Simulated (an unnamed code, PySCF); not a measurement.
Pulling on the O6–H7 bond in AlH5O2 (SMILES O.[OH][AlH2]) (multiplicity 1 held, fragments rigid). Energies count from the point at 0.975 Å.
Geometry at that point (charge 0, multiplicity 1):
```tsv
atom	x (Å)	y (Å)	z (Å)
Al	0.6369	-0.3381	-0.2165
H	1.1816	-1.6142	0.5474
H	1.6371	0.6731	-0.9246
O	-0.9788	-0.4324	-0.8683
H	-1.4064	-1.2539	-1.1093
O	-0.1270	0.9155	1.1627
H	-1.0434	0.9007	0.8291
H	0.1975	1.8242	1.1170
```

R- and RO- levels are restricted; in cc, def2 and unpolarised 6-31G sets they are followed outwards from rest. Unrestricted levels (U-) break spin symmetry where that is lower. Curves can end on different states.

Rows in 3-21G carry no dispersion term and start afresh at each structure.

Codes used: the unnamed code with Gaussian orbitals; PySCF for 3-21G rows.

Problem. One of these levels gives 5.632 eV for the energy at R = 3.121 Å. Which?
A. R-r2SCAN/cc-pV(T+d)Z
B. R-HF/3-21G
C. U-wB97X-V/cc-pV(T+d)Z
D. U-PBE/cc-pV(T+d)Z

Solution. C, U-wB97X-V/cc-pV(T+d)Z. The others give 9.292 (R-HF/3-21G), 4.834 (U-PBE/cc-pV(T+d)Z), 6.406 (R-r2SCAN/cc-pV(T+d)Z)

Doubts at one or more of the structures used: a restricted determinant that unrestricted orbitals would lower (R-HF/3-21G, R-r2SCAN/cc-pV(T+d)Z); a spin-contaminated determinant (U-PBE/cc-pV(T+d)Z, U-wB97X-V/cc-pV(T+d)Z).
